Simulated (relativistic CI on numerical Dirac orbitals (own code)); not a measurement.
**One change at a time: Am92+**

Base calculation: Dirac-Coulomb-Breit CI, separate exchange-only KLI orbitals for each configuration, QED by a radiative potential, unscaled Slater integrals.

CI space (outside the closed core 1s2): 2s, 2p, 3s, 3p, 3d, 4s, 4p, 4d, 4f, 5s, 5p, 5d, 5f, 5g, 6s, 6p, 6d. Levels of other configurations are missing.

The lowest level and the first level of each name with at least 55 % of one term (blank where a level has no safe partner in the second run):

```tsv
Level	Base (eV)	Shift (eV)
2s 2S_1/2	0.0	0.0
2p 2P°_1/2	299.5	-41.8
2p 2P°_3/2	5199.7	+11.3
3s 2S_1/2	20382.9	+28.0
3p 2P°_1/2	20459.4	+18.1
3p 2P°_3/2	21925.0	+30.5
3d 2D_3/2	21935.3	+37.9
3d 2D_5/2	22299.6	+38.3
4s 2S_1/2	27264.1	+34.3
4p 2P°_1/2	27294.2	+30.5
4p 2P°_3/2	27904.7	+35.2
4d 2D_3/2	27909.2	+38.2
4f 2F°_5/2	28064.3	+38.5
4d 2D_5/2	28064.4	+38.4
```

At this charge energies of transitions that change n are usually good to better than 1 %, and those within a shell (Δn = 0) to a few per cent.

Question: One thing was changed in a second run, which moved the levels as shown. Which?
A. P86 correlation estimate
B. configuration mixing switched off
C. non-relativistic limit
D. QED terms removed
E. Breit term removed

Answer: E. Breit term removed. The Breit term mainly narrows fine-structure intervals, so removing it widens them.

Time and hardware: of two timed runs behind this, the shorter took 0.2 s of wall time and the longer 0.87 s, on one thread (processor not recorded).
